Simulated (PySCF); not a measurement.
Constitutional and geometric isomers with formula H4B2Si. Gas-phase values, no solvent. One relaxed conformer stands for each flexible species; it need not be the lowest. Strings in code marks are SMILES.

All values below come from PBE-D3(BJ)/def2-TZVP // B3LYP-D3(BJ)/def2-TZVP (PySCF). All candidates: neutral, multiplicity 1. Delta-SCF ions had no search for a lower state. Excitations are Tamm–Dancoff values on a coarser integration grid. The basis has no diffuse functions, so Rydberg states are missing or too high.

The vertical ionisation energy (Delta-SCF) comes out as 8.38 eV, the HOMO–LUMO gap is 1.71 eV and the T1 excitation (TDA) is 1.29 eV.

Identify which member has these values.
(A) `BB=[SiH2]`
(B) `[H]/B=[SiH]\B`
(C) `B1B[SiH2]1`

B, `[H]/B=[SiH]\B`. The others give `BB=[SiH2]`: 8.36 eV, 2.12 eV, 1.53 eV; `B1B[SiH2]1`: 9.12 eV, 3.37 eV, 2.63 eV
